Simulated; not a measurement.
Ionisation ladder of neodymium, from Nd XLV to Nd LX. Each ion is in the ground configuration listed by NIST, and IE = E(next ion) - E(this ion), with E = 0 for the bare nucleus. Method: scalar-relativistic Kohn-Sham, PBEsol, spin-polarised, spherical densities, finite nucleus; open shells are filled with parallel spins first (spin-orbit coupling, left out, can overturn this in heavy ions); Fermi nuclear charge, rms radius 4.9123 fm; computed with a radial shooting solver on a logarithmic mesh with Libxc functionals.

species,configuration,E (hartree),"IE, Delta-SCF (eV)",<r> HOMO (bohr),"IE, NIST (eV)",kind,error (eV)
Nd XLV,[Ne] 3s2 3p4,-7850.4444,3598.0,0.237,3567,theory,+31.0
Nd XLVI,[Ne] 3s2 3p3,-7718.2208,3718.6,0.235,3662,theory,+56.6
Nd XLVII,[Ne] 3s2 3p2,-7581.5664,3813.6,0.234,3891,theory,-77.4
Nd XLVIII,[Ne] 3s2 3p1,-7441.4174,3907.2,0.232,3997,theory,-89.8
Nd XLIX,[Ne] 3s2,-7297.8292,4209.4,0.238,4198,theory,+11.4
Nd L,[Ne] 3s1,-7143.1375,4311.2,0.237,4302,theory,+9.2
Nd LI,[Ne],-6984.7048,9915.7,0.0869,9742,theory,+173.7
Nd LII,[He] 2s2 2p5,-6620.3106,10172.1,0.0862,10002,theory,+170.1
Nd LIII,[He] 2s2 2p4,-6246.4914,10424.0,0.0857,10288,theory,+136.0
Nd LIV,[He] 2s2 2p3,-5863.4170,10768.1,0.0848,10555,theory,+213.1
Nd LV,[He] 2s2 2p2,-5467.6970,11033.9,0.0842,11384,theory,-350.1
Nd LVI,[He] 2s2 2p1,-5062.2105,11294.7,0.0837,11694,theory,-399.3
Nd LVII,[He] 2s2,-4647.1389,12101.0,0.0959,12082,theory,+19.0
Nd LVIII,[He] 2s1,-4202.4355,12358.3,0.0954,12341.7,theory,+16.6
Nd LIX,[He],-3748.2763,50449,0.0235,50339.6,theory,+109.8
Nd LX,1s1,-1894.2966,51546,0.0233,51515.8,theory,+30.7

Reference values: NIST Atomic Spectra Database (exp. = measured, semi-emp. = semi-empirical, theory = theoretical value adopted there). The ionisation energy per charge of the ion left behind rises most, in proportion, at Nd LIX ([He]), from 213.07 to 855.07 eV. Open shells are spherical and high-spin; term and fine-structure splittings are not resolved. Spin-orbit splitting is averaged out at the scalar-relativistic level.

Run times: 16 timed runs behind this took 0.03 to 0.17 s of wall time each (median 0.11 s), on one thread (processor not recorded).
